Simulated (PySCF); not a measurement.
# Which functional comes closest?

Molecule: `C(CC)C[N+](=O)[O-]`, C4H9NO2.

Cartesian coordinates in Å; atom numbers follow the order of the lines, from 1:
```xyz
16

C    -1.6932    0.5092    0.6492
C    -0.8956   -0.7677    0.4308
C     0.0451   -0.7343   -0.7705
C     1.0568    0.3980   -0.7474
N     1.8774    0.3353    0.5016
O     1.8209    1.2768    1.2584
O     2.5294   -0.6685    0.6724
H    -2.2550    0.7944   -0.2555
H    -1.0422    1.3528    0.9263
H    -2.4205    0.3837    1.4650
H    -0.3109   -0.9993    1.3384
H    -1.5810   -1.6209    0.2993
H     0.5930   -1.6864   -0.8428
H    -0.5329   -0.6265   -1.7042
H     0.5962    1.3921   -0.7575
H     1.7703    0.3105   -1.5787
```

Geometry PBE0-D3(BJ)/def2-SVP throughout; GIAO in PySCF 2.14.0 with density-fitted response routines, gas phase, one conformer, non-relativistic; equivalent atoms averaged; basis pcSseg-1.

Reference values (measured; solution, not stated per compound (mostly CDCl3 or CCl4); Pretsch, Buehlmann, Badertscher, Structure Determination of Organic Compounds, 4th ed. (2009)): δ(H15/H16) = 4.47 ppm, δ(H13/H14) = 2.07 ppm, δ(H11/H12) = 1.50 ppm, δ(H8/H9/H10) = 1.07 ppm. Computed shifts are taken against TMS, calculated as an isolated molecule at each level.

Problem. How do the functionals HF, BLYP, OPBE, B97-D, B97-2, wB97X-D perform against the reference? Times are CPU seconds on 1 thread of an x86-64 server CPU, shared host; the GGAs took longer than the global hybrids here, which isn't the general rule, and the cause wasn't traced.

Solution. 
```
functional                    kind  H15/H16  H13/H14  H11/H12  H8/H9/H10  mean abs. error H  core-s
        HF            Hartree–Fock     4.12     1.77     1.16       1.06               0.25      17
      BLYP                     GGA     4.22     1.93     1.45       1.07               0.11      50
      OPBE                     GGA     4.17     1.91     1.42       1.01               0.15      49
     B97-D                     GGA     4.21     1.93     1.45       1.07               0.11      47
     B97-2           global hybrid     4.15     1.87     1.35       1.04               0.17      29
   wB97X-D  range-separated hybrid     4.13     1.82     1.30       1.03               0.21      35
```

For ¹H the closest is BLYP (0.11 ppm, with B97-D practically level) and the furthest HF (0.25 ppm). One molecule is a small sample, and vibrational and solvent effects are absent from the calculation.
